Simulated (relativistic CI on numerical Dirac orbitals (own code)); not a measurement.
**U4+: 5d photoemission**

Computed with this model: Dirac-Coulomb-Breit CI, orbitals from a KLI potential per configuration, a model potential for QED, valence Slater integrals scaled by 0.8, multiplet model of photoemission in the sudden approximation; configurations [Rn] 5f2 → [Xe] 4f14 5d9 5f2 6s2 6p6; 300 K; Lorentzian 0.8 eV and Gaussian 0.6 eV FWHM. Energies are those of the free ion, without screening or charge transfer. The energies are binding energies and can lie tens of eV above those of solids. S is read from ⟨S²⟩ = S(S + 1).

free ion: ground-state S = 0.93, centroid 147.34 eV. Peaks (eV, height): 141.4 (37), 143.0 (100), 147.7 (14), 149.0 (14), 150.7 (47), 152.2 (41), 161.9 (16), 167.6 (9).

Strongest unbroadened transitions for free ion:

| Energy (eV) | Relative strength |
| --- | --- |
| 141.12 | 24.3 |
| 141.21 | 23.3 |
| 141.71 | 14.2 |
| 142.34 | 17.1 |
| 142.90 | 100.0 |
| 143.06 | 32.3 |
| 143.13 | 11.8 |
| 143.36 | 11.4 |
| 143.69 | 11.5 |
| 143.70 | 60.7 |
| 144.58 | 12.9 |
| 145.02 | 22.7 |
| 148.98 | 13.8 |
| 150.67 | 80.4 |
| 152.02 | 32.3 |
| 152.39 | 35.3 |
| 161.94 | 31.5 |
| 167.70 | 14.2 |
